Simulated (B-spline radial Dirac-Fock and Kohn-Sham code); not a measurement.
# Scattering functions of Se²⁻

System: the Se²⁻ ion, [Ar] 3d10 4s2 4p6, inside a Watson sphere of charge +2 and radius 2.376 Å (a model of the Madelung potential; inside it an electron's potential energy is lowered by 12.1 eV).

Input file task.json (cfg lists n, l and occupation; rrms is the nuclear radius in fm):

```json
{"items": [{
  "Z": 34,
  "q": -2,
  "cfg": [[1, 0, 2], [2, 0, 2], [2, 1, 6], [3, 0, 2], [3, 1, 6], [3, 2, 10], [4, 0, 2], [4, 1, 6]],
  "A": 80,
  "rrms": 4.14,
  "watson": [2, 2.376],
  "do": ["scatter"],
  "s": [0.0, 0.05, 0.1, 0.15, 0.2, 0.25, 0.3, 0.35, 0.4, 0.45, 0.5, 0.6, 0.7, 0.8, 0.9, 1.0, 1.1, 1.2, 1.4, 1.6, 1.8, 2.0, 2.5, 3.0, 3.5, 4.0, 5.0, 6.0],
  "pz": [0, 0.1, 0.13, 0.18, 0.23, 0.31, 0.41, 0.55, 0.73, 0.97, 1.3, 1.7, 2.3, 3.0, 4.0, 5.4, 7.1, 9.5, 13.0, 17.0, 22.0],
  "hv_scatter": [2000, 5000, 10000, 50000, 100000, 200000, 500000, 1000000]
}]}
```

Command: `python xray_run.py task.json out`

The computed values come from a radial B-spline solver: relativistic Hartree-Fock (Dirac-Fock) wave functions, averaged over the configuration. f₀ is the Fourier transform of the spherical electron density, S the Waller-Hartree incoherent function, and s = sin θ/λ.

```csv
s (Å⁻¹),f₀,S
0,36.000,0.000
0.05,34.776,1.546
0.1,32.032,4.212
0.15,29.195,6.478
0.2,26.829,8.455
0.25,24.891,10.166
0.3,23.229,11.615
0.35,21.731,12.880
0.4,20.328,14.033
0.45,18.987,15.115
0.5,17.696,16.144
0.6,15.278,18.057
0.7,13.147,19.781
0.8,11.361,21.328
0.9,9.925,22.710
1,8.806,23.934
1.1,7.950,25.009
1.2,7.298,25.948
1.4,6.395,27.482
1.6,5.775,28.673
1.8,5.262,29.635
2,4.783,30.438
2.5,3.658,31.961
3,2.745,32.976
3.5,2.108,33.645
4,1.703,34.100
5,1.292,34.686
6,1.092,35.076
```

f₀ starts at the number of electrons, 36, and has fallen to half at s ≈ 0.49 Å⁻¹. The sum of ⟨r²⟩ over the electrons is 72.03 bohr².
